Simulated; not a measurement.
`B[O][AlH][CH2]S` + NH₃ → `B[O][AlH][NH2]` + CH₃SH  (ligand exchange at the Al–C bond)

Gas-phase electronic energies from the program, PBE0-D4/def2-TZVP geometries. CBS: MP2 limit from def2 TZ/QZ plus the TZ coupled-cluster correction, frozen cores. This one scheme is used for every species. Functionals use def2-TZVPP. B3LYP here is the variant with VWN-RPA as its local correlation; programs differ in this. One conformer a species, not always the lowest.

`B[O][AlH][CH2]S`:

```xyz
11

B     1.128   -0.750   -2.194
O     1.138   -0.381   -0.912
Al    0.985    0.100    0.692
C    -0.801    0.483    1.388
S    -2.064    0.248    0.126
H     1.026   -1.917   -2.473
H     1.233    0.087   -3.053
H     2.293    0.219    1.563
H    -0.980   -0.172    2.247
H    -0.808    1.513    1.762
H    -3.149    0.569    0.854
```

NH₃:

```xyz
4

N    -0.147    0.135   -0.199
H     0.423   -0.606   -0.589
H     0.477    0.760    0.296
H    -0.754   -0.289    0.492
```

`B[O][AlH][NH2]`:

Cartesian coordinates in Å:
```
B 1.661 1.394 0.089
O 0.484 0.775 0.049
Al -1.017 0.008 -0.006
N -1.047 -1.747 -0.103
H 2.183 1.619 1.152
H 2.198 1.723 -0.940
H -2.331 0.867 0.030
H -0.239 -2.346 -0.130
H -1.892 -2.295 -0.140
```

CH₃SH:

Z-matrix (Å, degrees):
```
C
S 1 1.806
H 1 1.089 2 111.5
H 1 1.089 2 111.5 3 -123.8
H 1 1.090 2 106.2 3 118.1
H 2 1.342 1 97.1 3 61.9
```

CCSD(T)/CBS gives -0.98 eV.

Task: Another level gave -0.97 eV. Which?
A. HF/def2-TZVPP
B. PBE-D4/def2-TZVPP
C. B3LYP/def2-TZVPP
D. PBE0/def2-TZVPP

Result: D. PBE0 -0.97, B3LYP -1.06, HF/def2-TZVPP -1.13, PBE-D4 -0.91 eV.

Largest T1 diagnostic among the species: 0.013.

The D4 term adds +0.06 eV with B3LYP and +0.04 eV with PBE0; it sums over pairs of atoms, weighted by their polarisabilities, and B3LYP, whose exchange is more repulsive, gets the larger term. In def2-TZVPP, CCSD(T) changes the Hartree–Fock value by +0.14 eV (the triples alone add +0.02 eV) and MP2 changes it by +0.13 eV.

CCSD(T)/CBS has its own doubt, a few kJ/mol and more with outer-core shells, so smaller differences from it don't rank the levels.

Wall-clock times of runs on species here (4 to 11 atoms): PBE0-D4/def2-TZVPP single point (4 runs), 0.35 to 2.9 s each; PBE-D4/def2-TZVPP single point (4 runs), 0.4 to 2.7 s each; PBE0-D4/def2-TZVP vibrational analysis (3 runs), 7.5 s to 1.9 min each; PBE0-D4/def2-TZVP relaxation (4 runs), 2.4 to 44 s each; CCSD(T)/def2-TZVPP single point (4 runs), 1.4 s to 2 min each. They ran on 2 to 4 threads of various AMD EPYC, Arm Neoverse and Intel Xeon processors. The hosts were shared, so the times are rough. The program was a development build.
